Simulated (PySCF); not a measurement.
# Deuteron quadrupole couplings in In(OMe2)H3

In(OMe2)H3, C2H9InO.
Z-matrix (Å and degrees, PBE0-D3(BJ)/def2-SVP geometry), rows numbered from 1:
```
In
O   1  2.3822
C   2  1.4088  1  118.43
C   2  1.4091  1  118.10  3  -144.65
H   3  1.0975  2  107.48  1    35.86
H   3  1.1045  2  111.21  1   -83.81
H   3  1.1036  2  110.33  1   154.89
H   4  1.1045  2  111.21  1    83.94
H   4  1.1036  2  110.35  1  -154.74
H   4  1.0975  2  107.49  1   -35.72
H   1  1.7401  2   94.36  3  -168.52
H   1  1.7437  2   95.58  3    72.04
H   1  1.7400  2   94.39  3   -47.47
```

Level: PBE0/pcSseg-1 (def2-TZVP on In) (PySCF, non-relativistic but for the core potentials past Kr); Q(2H) = 0.00286 b; rigid geometry, the same for H and D, with no vibrational averaging.

Question: Rank these positions by the coupling χzz of a deuteron there, largest first.
A. H9 (hydrogen on carbon)
B. H5 (hydrogen on carbon)
C. H11 (hydrogen on indium)

Answer: B (191 kHz), A (186 kHz), C (61 kHz).

Q: Tabulate Vzz, the asymmetry η and χzz = 234.96 MHz × Q × Vzz for every hydrogen position.

A: 
```json
{"atom": "H5", "bonded to": "C3", "bond length (Å)": "1.098", "Vzz (au)": "0.2835", "η": "0.09", "χzz (kHz)": "191"}
{"atom": "H6", "bonded to": "C3", "bond length (Å)": "1.104", "Vzz (au)": "0.2743", "η": "0.09", "χzz (kHz)": "184"}
{"atom": "H7", "bonded to": "C3", "bond length (Å)": "1.104", "Vzz (au)": "0.2775", "η": "0.09", "χzz (kHz)": "186"}
{"atom": "H8", "bonded to": "C4", "bond length (Å)": "1.104", "Vzz (au)": "0.2743", "η": "0.09", "χzz (kHz)": "184"}
{"atom": "H9", "bonded to": "C4", "bond length (Å)": "1.104", "Vzz (au)": "0.2775", "η": "0.09", "χzz (kHz)": "186"}
{"atom": "H10", "bonded to": "C4", "bond length (Å)": "1.098", "Vzz (au)": "0.2834", "η": "0.09", "χzz (kHz)": "190"}
{"atom": "H11", "bonded to": "In1", "bond length (Å)": "1.740", "Vzz (au)": "0.0903", "η": "0.10", "χzz (kHz)": "61"}
{"atom": "H12", "bonded to": "In1", "bond length (Å)": "1.744", "Vzz (au)": "0.0896", "η": "0.08", "χzz (kHz)": "60"}
{"atom": "H13", "bonded to": "In1", "bond length (Å)": "1.740", "Vzz (au)": "0.0903", "η": "0.10", "χzz (kHz)": "61"}
```

Q: Average by the element that carries the hydrogen.

A: on C: 187 kHz over 6 positions, mean bond length 1.102 Å; on In: 61 kHz over 3 positions, mean bond length 1.741 Å.

Isolated species at its PBE0-D3(BJ)/def2-SVP geometry, gas phase. Atoms past krypton carry effective core potentials; spin–orbit coupling is left out. With so small a basis the couplings can be 20 % off.

Run time: the PBE0/pcSseg-1 In:def2-TZVP NMR shielding run behind this (13 atoms in its input) took 9 s of wall time on one thread (processor not recorded).
